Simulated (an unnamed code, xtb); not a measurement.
## Isomers of C4H9F2NSi in order of energy

3 gas-phase structures of C4H9F2NSi, from a drawn sample of its isomers (lower ones may exist). Each was relaxed with GFN2-xTB; where two conformers were screened, the lower at r2SCAN-D4/def2-SVP is listed:

A. `FC(F)[C@@H]1CC[SiH2]N1`, a singlet
B. `C[Si@@]1(F)C[C@@H](F)CN1`, a singlet
C. `CN1CC(F)(F)C[SiH2]1`, a singlet

**Question.** Estimate their order in r2SCAN-D4/def2-SVP energy at these geometries, lowest first.

**Answer.** Calculated order at r2SCAN-D4/def2-SVP: B (0.000), A (2.258), C (2.400) eV.

Energies above the lowest of each column, in eV; the last columns are at PBE0-D3(BJ)/def2-SVP geometries:

```json
{"structure": "B", "GFN2-xTB": "0.000", "HF/STO-3G": "0.000", "r2SCAN-D4/def2-SVP": "0.000", "PBE0-D3(BJ)/def2-SVP": "0.000", "CCSD(T)/def2-SVP + ΔMP2/def2-TZVPP": "0.000"}
{"structure": "A", "GFN2-xTB": "1.295", "HF/STO-3G": "1.220", "r2SCAN-D4/def2-SVP": "2.258", "PBE0-D3(BJ)/def2-SVP": "2.184", "CCSD(T)/def2-SVP + ΔMP2/def2-TZVPP": "2.498"}
{"structure": "C", "GFN2-xTB": "1.028", "HF/STO-3G": "1.164", "r2SCAN-D4/def2-SVP": "2.400", "PBE0-D3(BJ)/def2-SVP": "2.341", "CCSD(T)/def2-SVP + ΔMP2/def2-TZVPP": "2.739"}
```

Every level run on B puts it lowest or level with the lowest. Flexible structures stand in one conformer each, not always the lowest. The ΔMP2 step shifts differences by up to 0.409 eV, which makes them less sure. ΔMP2 is the change of the MP2 energy from the smaller to the larger basis.

Programs: unnamed code, xtb 6.7.1.

Wall times with 17 atoms in the input: unnamed code (15 runs), 0.26 to 74 s each. They ran on 4 threads of Arm Neoverse V1. Each time covers all that its run computed. The hosts were shared, and the unnamed code was a development build.
